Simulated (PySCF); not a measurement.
Hf(C5H4COOH)Cl3, C6H5Cl3HfO2 (singlet state).
Bonds: Hf1–C2, Hf1–C6, Hf1–C7, Hf1–C8, Hf1–C9, Hf1–Cl15, Hf1–Cl16, Hf1–Cl17, C2–C3, C2–C6, C2–C9, C3–O4, C3–O5, C6–C7, C7–C8, C8–C9. Hydrogens: H10 on O5; H11 on C6; H12 on C7; H13 on C8; H14 on C9.

Computed, not measured: PBE0-D3(BJ)/def2-SVP geometry optimisation, gas phase, def2 core potentials past Kr in PySCF.

**Question.** How far are the bound atoms from Hf1?

**Answer.** 8 atoms: Cl17 2.349 Å, Cl15 2.352 Å, Cl16 2.352 Å, C2 2.482 Å, C9 2.499 Å, C8 2.505 Å, C6 2.509 Å, C7 2.515 Å. The nearest atom not counted as bound is H14, at 3.16 Å (others tie with it).

**Question.** List the angles at Hf1, the widest 15.

**Answer.** 
```csv
angle,degrees,distance of the outer atoms (Å)
C8–Hf1–Cl17,142.0,4.59
C2–Hf1–Cl16,138.5,4.52
C6–Hf1–Cl15,136.9,4.52
C7–Hf1–Cl15,131.5,4.44
C9–Hf1–Cl16,126.7,4.33
C9–Hf1–Cl17,121.0,4.22
C7–Hf1–Cl17,117.0,4.15
C6–Hf1–Cl16,108.2,3.94
Cl16–Hf1–Cl17,106.7,3.77
Cl15–Hf1–Cl16,106.6,3.77
Cl15–Hf1–Cl17,105.0,3.73
C2–Hf1–Cl15,104.8,3.83
C8–Hf1–Cl15,98.6,3.68
C8–Hf1–Cl16,94.3,3.56
C2–Hf1–Cl17,90.4,3.43
```

**Question.** Describe the arrangement about Hf1 in numbers.

**Answer.** Angles from 32.5° to 142.0°. Some of the bound atoms are bonded to each other. The Hf–C distances aren't all alike: 2.482 to 2.515 Å.

**Question.** What are the other bond lengths?

**Answer.** C2–C3 1.479 Å; C2–C6, C2–C9 1.422 Å; C3–O4 1.201 Å; C3–O5 1.338 Å; C6–C7, C8–C9 1.409 Å; C7–C8 1.423 Å. (A selection.)

**Question.** Give some angles away from the centre.

**Answer.** Hf1–C2–C3 118.0°, Hf1–C2–C6 74.5°, C3–C2–C6 123.9°, C3–C2–C9 127.8°, C6–C2–C9 108.3°, C2–C3–O4 124.1°, C2–C3–O5 111.9°, O4–C3–O5 124.0°, Hf1–C6–C2 72.4°, Hf1–C6–C7 74.0°.

**Question.** What are the rotational constants (commonest isotopes, rigid rotor)?

**Answer.** A = 709.2, B = 416.9, C = 405.4 MHz: a near-prolate asymmetric top.

Point group: C1 (no symmetry element, even within 0.4 Å). Charge 0, singlet. Not checked by PBE0-D3(BJ)/def2-SVP frequencies.

The PBE0-D3(BJ)/def2-SVP geometry optimisation behind this (17 atoms in its input) took 63 min of wall time on one thread of Intel Xeon at 2.5 GHz, with a peak memory of 1.4 GiB. The host was shared with other jobs, which can slow a run.
